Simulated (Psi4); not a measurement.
CH$_{3}$, charge +1, singlet, geometry from GFN2-xTB (a state made from the parent by changing its charge); WB97X-V/def2-SVP run with Psi4.

The Psi4 input:
```
memory 2 GB

molecule {
1 1
  C     0.00000000    0.00000000    0.00000000
  H    -0.02919909    1.10223453   -0.00753304
  H     0.96917603   -0.52580274    0.00772045
  H    -0.93997694   -0.57643180   -0.00018741
}

set basis def2-svp

energy('wb97x-v')
print_variables()
```

**Question.** Predict the main parts of the log of this Psi4 run.

**Answer.** 
```
   => Loading Basis Set <=

    Name: DEF2-SVP
    Role: ORBITAL
    Keyword: BASIS

         ---------------------------------------------------------
                                   SCF
               by Justin Turney, Rob Parrish, Andy Simmonett
                          and Daniel G. A. Smith
                              RKS Reference
         ---------------------------------------------------------

  ==> Geometry <==

    Molecular point group: c2v
    Full point group: D3h

    Geometry (in Angstrom), charge = 1, multiplicity = 1:

       Center              X                  Y                   Z               Mass
    ------------   -----------------  -----------------  -----------------  -----------------
         C           -0.000000000000     0.000000000000     0.000000000671    12.000000000000
         H            0.000000000000     0.000000000000     1.102646949006     1.007825032230
         H            0.954920271387     0.000000000000    -0.551323478495     1.007825032230
         H           -0.954920271387    -0.000000000000    -0.551323478495     1.007825032230

  Running in c2v symmetry.

  Rotational constants: A =      9.17164  B =      9.17164  C =      4.58582 [cm^-1]
  Rotational constants: A = 274958.93500  B = 274958.93490  C = 137479.46748 [MHz]
  Nuclear repulsion =    9.469714301794577

  Charge       = 1
  Multiplicity = 1
  Electrons    = 8
  Nalpha       = 4
  Nbeta        = 4

  ==> Algorithm <==

  SCF Algorithm Type is DF.
  DIIS enabled.
  MOM disabled.
  Fractional occupation disabled.
  Guess Type is SAD.
  Energy threshold   = 1.00e-06
  Density threshold  = 1.00e-06
  Integral threshold = 1.00e-12

  ==> Primary Basis <==

  Basis Set: DEF2-SVP
    Blend: DEF2-SVP
    Number of shells: 15
    Number of basis functions: 29
    Number of Cartesian functions: 30
    Spherical Harmonics?: true
    Max angular momentum: 2

  ==> DFT Potential <==

   => LibXC <=

    Version 7.1.2
    S. Lehtola, C. Steigemann, M. J. T. Oliveira, and M. A. L. Marques,  SoftwareX 7, 1–5 (2018) (10.1016/j.softx.2017.11.002)

   => Composite Functional: WB97X-V <=

    wB97X-V Hyb-GGA Exchange-Correlation Functional

    N. Mardirossian and M. Head-Gordon,  Phys. Chem. Chem. Phys. 16, 9904–9924 (2014) (10.1039/C3CP54374A)

    Deriv               =              1
    GGA                 =           TRUE
    Meta                =          FALSE

    Exchange Hybrid     =           TRUE
    MP2 Hybrid          =          FALSE

[...]
   @DF-RKS iter   3:   -39.43334323047830   -8.34796e-04   6.56658e-04 DIIS/ADIIS
   @DF-RKS iter   4:   -39.43342153589609   -7.83054e-05   4.76576e-05 DIIS
   @DF-RKS iter   5:   -39.43342217595097   -6.40055e-07   4.23360e-06 DIIS
   @DF-RKS iter   6:   -39.43342218206961   -6.11865e-09   4.11645e-07 DIIS
  Energy and wave function converged.

  ==> Post-Iterations <==

   Electrons on quadrature grid:
      Ntotal   =    7.9999997870 ; deviation = -2.130e-07

    Orbital Energies [Eh]
    ---------------------

    Doubly Occupied:

[...]
       1B1    -0.890086

    Virtual:

[...]
      14A1     2.628516

    Final Occupation by Irrep:
             A1    A2    B1    B2
    DOCC [     3,    0,    1,    0 ]
    NA   [     3,    0,    1,    0 ]
    NB   [     3,    0,    1,    0 ]

  @DF-RKS Final Energy:   -39.43342218206961

   => Energetics <=

    Nuclear Repulsion Energy =              9.4697143017945766
    One-Electron Energy =                 -67.7013775367090460
    Two-Electron Energy =                  22.9035000488021794
    DFT Exchange-Correlation Energy =      -4.1397175250458709
    Empirical Dispersion Energy =           0.0000000000000000
    VV10 Nonlocal Energy =                  0.0344585290885464
    Total Energy =                        -39.4334221820696129

Computation Completed

Properties will be evaluated at   0.000000,   0.000000,   0.000000 [a0]

Properties computed using the SCF density matrix

 Multipole Moments:

 ------------------------------------------------------------------------------------
     Multipole            Electronic (a.u.)      Nuclear  (a.u.)        Total (a.u.)
 ------------------------------------------------------------------------------------

 L = 1.  Multiply by 2.5417464519 to convert [e a0] to [Debye]
 Dipole X            :          0.0000000            0.0000000            0.0000000
 Dipole Y            :          0.0000000            0.0000000            0.0000000
 Dipole Z            :          0.0000018           -0.0000000            0.0000018
 Magnitude           :                                                    0.0000018

 ------------------------------------------------------------------------------------

  Variable Map:
  ----------------------------------------------------------------------------
[...]
  Array Variable Map:
  ----------------------------------------------------------------------------
[...]
[...]
```
